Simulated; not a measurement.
Total energies of W(NCH)(CO)5 (C6HNO5W) from the program at PBE-D4/def2-TZVP, gas phase (1 Eh = 27.2114 eV = 2625.5 kJ/mol). The reference geometry is relaxed at r2SCAN-D4/def2-SVP.

```xyz
14

W     0.127    0.291    0.030
N    -0.734   -1.676   -0.175
C    -1.198   -2.735   -0.285
H    -1.629   -3.719   -0.387
C     0.934    2.130    0.222
O     1.397    3.184    0.331
C    -1.578    0.952    0.995
O    -2.518    1.341    1.535
C     1.843   -0.348   -0.932
O     2.807   -0.681   -1.466
C    -0.685    0.849   -1.788
O    -1.129    1.181   -2.797
C     0.949   -0.246    1.851
O     1.415   -0.524    2.866
```

| state | geometry | energy (Eh) |
| --- | --- | --- |
| charge 0 singlet | reference | -726.97646 |
| charge 1 doublet | reference | -726.68199 |
| charge -1 doublet | reference | -726.99468 |
| charge 0 triplet | relaxed at r2SCAN-D4/def2-SVP | -726.87742 |

In the def2 sets W takes a core potential; there is no spin–orbit coupling.

Problem. Work out the vertical ionisation energy to the doublet.

Solution. E(charge 1 doublet) − E(charge 0 singlet) = -726.68199 − (-726.97646) = 0.29447 Eh = 8.01 eV. For comparison, −ε of the highest occupied level is 5.62 eV at this level, 2.39 eV less.

Problem. Work out the vertical electron affinity, to the doublet.

Solution. E(charge 0 singlet) − E(charge -1 doublet) = -726.97646 − (-726.99468) = 0.01822 Eh = 0.50 eV. The basis lacks diffuse functions, which makes affinities too small.

Problem. Give the fundamental gap IE − EA, the Mulliken electronegativity (IE + EA)/2 and the hardness (IE − EA)/2.

Solution. From the values in Eh: IE − EA = 0.29447 − 0.01822 = 0.27625 Eh = 7.52 eV; (IE + EA)/2 = 4.25 eV; (IE − EA)/2 = 3.76 eV. The HOMO–LUMO gap of the same run is 2.92 eV, 4.60 eV smaller than the fundamental gap.

Problem. Which of the charge 0 states is lowest, and how far above it are the others?

Solution. The singlet. triplet: -726.87742 − (-726.97646) = 0.09904 Eh = 260.0 kJ/mol. A quintet, which d6 allows, wasn't run and may lie lower.

At PBE-D4/def2-TZVP the gap within one spin of the charge 1 doublet nearly closes, so an electron or hole may be smeared out by delocalisation error. At PBE-D4/def2-TZVP the gap within one spin of the charge -1 doublet nearly closes, so an electron or hole may be smeared out by delocalisation error. At PBE-D4/def2-TZVP the highest occupied level of the charge -1 doublet lies above zero (up to 1.74 eV). By energy differences its removal costs 0.50 eV (vertical, to the charge 0 singlet, at PBE-D4/def2-TZVP); self-interaction error and the lack of diffuse functions both raise the level.

Time and hardware: 4 timed runs behind this (PBE-D4/def2-TZVP single point; inputs of 14 atoms) took 2.9 to 16 s of wall time each, on 6 threads of Intel Xeon 6975P-C. Launch command: `dft run in.yaml --threads 6 --pin off --events-out ev --progress --plain --max-ram 7833MiB`. The hosts were shared, and the program was a development build.
